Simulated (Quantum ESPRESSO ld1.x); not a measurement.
The numbers below are computed, except where a source is named.
All-electron atom: Md88+ in [Ne] 3s2 3p1.

Level of theory: Dirac Kohn-Sham, relativistic LDA (MacDonald-Vosko exchange, VWN5 correlation), spin-unpolarised, spherical densities, point nucleus; open shells fill j = l - 1/2 first (ld1.x of Quantum ESPRESSO 7.5).

Energy parts (hartree):
part                     energy
total                 -24339.38
kinetic                34284.83
electron-nucleus      -60078.46
Hartree                 1596.01
exchange-correlation    -141.76

Orbitals (lengths in bohr, moments of r in powers of bohr; <r^-3> diverges for s and p1/2):
[
 {"orbital": "1s1/2", "occ.": "2", "eigenvalue (hartree)": "-5671.4057", "<1/r>": "147.2", "<r^4>": "1.180e-07", "<r>": "0.01183", "<r^-3>": "-", "small-component weight": "1.59e-01"},
 {"orbital": "2s1/2", "occ.": "2", "eigenvalue (hartree)": "-1358.9629", "<1/r>": "38.46", "<r^4>": "0.00001448", "<r>": "0.04828", "<r^-3>": "-", "small-component weight": "3.89e-02"},
 {"orbital": "2p1/2", "occ.": "2", "eigenvalue (hartree)": "-1329.1563", "<1/r>": "38.13", "<r^4>": "7.989e-06", "<r>": "0.03853", "<r^-3>": "-", "small-component weight": "3.88e-02"},
 {"orbital": "2p3/2", "occ.": "4", "eigenvalue (hartree)": "-1100.7580", "<1/r>": "25.66", "<r^4>": "0.00001748", "<r>": "0.04966", "<r^-3>": "50820", "small-component weight": "3.17e-02"},
 {"orbital": "3s1/2", "occ.": "2", "eigenvalue (hartree)": "-550.1620", "<1/r>": "14.90", "<r^4>": "0.0004039", "<r>": "0.1194", "<r^-3>": "-", "small-component weight": "1.54e-02"},
 {"orbital": "3p1/2", "occ.": "1", "eigenvalue (hartree)": "-539.7709", "<1/r>": "14.74", "<r^4>": "0.0003241", "<r>": "0.1106", "<r^-3>": "-", "small-component weight": "1.53e-02"},
 {"orbital": "3p3/2", "occ.": "0", "eigenvalue (hartree)": "-476.2606", "<1/r>": "11.26", "<r^4>": "0.0005388", "<r>": "0.1272", "<r^-3>": "15810", "small-component weight": "1.34e-02"}
]

The highest occupied level is 3p1/2 at -14687.9 eV. Summed over all electrons, <r^2> = 0.06912 bohr^2, which gives a Langevin (diamagnetic) susceptibility term of -0.0547 x 10^-6 cm^3/mol. The density falls to 0.001 e/bohr^3 at r = 0.37 bohr. For comparison, the ionisation energy in NIST's Atomic Spectra Database is 14800 eV (theoretical). In exact Kohn-Sham theory the highest level is minus the ionisation energy, but local and semilocal functionals leave it too shallow, through self-interaction and a potential that decays too fast; potentials with the right tail come closer.

Run on one thread of a shared host, so times are rough (Intel(R) Xeon(R) Processor @ 2.60GHz): 0.59 s of CPU time, 0.61 s wall, 14 iterations on 2153 mesh points.

Beside tabulated values, note that spin-unpolarised runs miss the spin-polarisation part of the exchange energy of open shells.
